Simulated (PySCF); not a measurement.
**Dy(amd)3: from a saddle point downhill**

PySCF 2.14.0, RKS B3LYP, Dy lcecp-1-SVP with ECP55, N def2-SVP, C def2-SVP, H def2-SVP; non-relativistic Hamiltonian with scalar-relativistic core potentials where named; density fitting; no spin-orbit coupling. Relaxed within the symmetry of its start, the geometry (D3h) is

```xyz
19

Dy    0.0000    0.0000    0.0000
N     2.1296    0.0000    1.1348
N     2.1296    0.0000   -1.1348
C     2.8126    0.0000    0.0000
H     3.9223    0.0000    0.0000
H     2.6906    0.0000    1.9794
H     2.6906    0.0000   -1.9794
N    -1.0648    1.8443    1.1348
N    -1.0648    1.8443   -1.1348
C    -1.4063    2.4358    0.0000
H    -1.9611    3.3968    0.0000
H    -1.3453    2.3301    1.9794
H    -1.3453    2.3301   -1.9794
N    -1.0648   -1.8443    1.1348
N    -1.0648   -1.8443   -1.1348
C    -1.4063   -2.4358    0.0000
H    -1.9612   -3.3968    0.0000
H    -1.3453   -2.3301    1.9794
H    -1.3453   -2.3301   -1.9794
```

and its lowest harmonic modes are -61, 45, 45, 63, 63, 76 cm⁻¹ (negative: unstable). It was moved along the lowest mode and relaxed again, within the group D3 that the move left.

**Question.** Where does it end, and how much lower?

**Answer.** In D3, 0.036 eV lower, after 14 steps:
```xyz
19

Dy    0.0000    0.0000    0.0000
N     2.1250    0.3842    1.0701
N     2.1250   -0.3842   -1.0701
C     2.8059    0.0000    0.0000
H     3.9156    0.0000    0.0000
H     2.6929    0.6632    1.8629
H     2.6929   -0.6632   -1.8629
N    -1.3952    1.6482    1.0701
N    -0.7297    2.0324   -1.0701
C    -1.4030    2.4300    0.0000
H    -1.9578    3.3911    0.0000
H    -1.9208    2.0005    1.8629
H    -0.7721    2.6637   -1.8629
N    -0.7298   -2.0324    1.0701
N    -1.3952   -1.6482   -1.0701
C    -1.4030   -2.4300    0.0000
H    -1.9578   -3.3910    0.0000
H    -0.7721   -2.6637    1.8629
H    -1.9208   -2.0005   -1.8629
```

**Question.** How do the contacts change?

**Answer.** 
```json
{"contact": "Dy1–N2 (amd)", "saddle (Å)": "2.413", "end (Å)": "2.410"}
{"contact": "Dy1–N8 (amd)", "saddle (Å)": "2.413", "end (Å)": "2.410"}
{"contact": "Dy1–N14 (amd)", "saddle (Å)": "2.413", "end (Å)": "2.410"}
{"contact": "Dy1–N3 (amd)", "saddle (Å)": "2.413", "end (Å)": "2.410"}
{"contact": "Dy1–N9 (amd)", "saddle (Å)": "2.413", "end (Å)": "2.410"}
{"contact": "Dy1–N15 (amd)", "saddle (Å)": "2.413", "end (Å)": "2.410"}
```


**Question.** Is the end a minimum?

**Answer.** Yes, as far as the noise of the softest modes lets one tell (those above −25 cm⁻¹ count as noise); lowest modes 54, 54, 56, 63, 63, 67 cm⁻¹.

An lcecp potential fixes the number of 4f electrons, so in runs with it no electron can move into or out of that shell.

State: singlet in the valence, with the 4f electrons in the core potential.

Timing: 4 timed runs behind this (inputs of 19 atoms) took 86 s to 7 min of wall time each, on 4 threads of Arm Neoverse V1. The hosts were shared with other jobs, which can slow a run.
